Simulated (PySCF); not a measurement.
Predicted microwave data (PBE0-D3(BJ)/def2-SVP geometry optimisation, gas phase (PySCF 2.14.0)) for one isomer of CH7FGeSi:

```
Rotational constants : A = 4902, B = 2416, C = 1901 MHz
Dipole components    : |μa| = 0.33 D, |μb| = 2.24 D, |μc| = 0.48 D
Inertial defect      : -46.37 u·Å²
κ                    : -0.66
```

Question: Which candidate fits, each taken in the one conformer that was computed?
A. `[F:1][SiH2:2][CH2:3][GeH3:4]` with F1–Si2–C3–Ge4 179°
B. `[Ge@H]([CH3])([SiH3])[F]`
C. `[F:1][CH2:2][SiH2:3][GeH3:4]` with F1–C2–Si3–Ge4 -6°

Answer: B. It is [CH3][Ge@H]([F])[SiH3], an asymmetric top, point group C1. The candidates at the same level (rigid rotor, commonest isotopes):

```tsv
SMILES	A (MHz)	B (MHz)	C (MHz)	μa (D)	μb (D)	μc (D)	Δ (u·Å²)	point group	rotor
FC[SiH2][GeH3]	5333	1820	1416	0.88	1.26	0.10	-15.56	near Cs	asymmetric top
F[SiH2][CH2][GeH3]	15196	1106	1065	1.48	0.21	0.02	-15.56	–	near-prolate asymmetric top
[CH3][Ge@H]([F])[SiH3]	4902	2416	1901	0.33	2.24	0.48	-46.37	C1	asymmetric top
```

`F[SiH2][CH2][GeH3]` has A 210 % too high; `FC[SiH2][GeH3]` has C 25 % too low. No structure here is proved a minimum.

Cost: 3 timed runs behind this (PBE0-D3(BJ)/def2-SVP geometry optimisation; inputs of 11 atoms) took 22 to 30 s of wall time each, on one thread of Arm Neoverse V1 (where recorded). Some hosts were shared with other jobs.
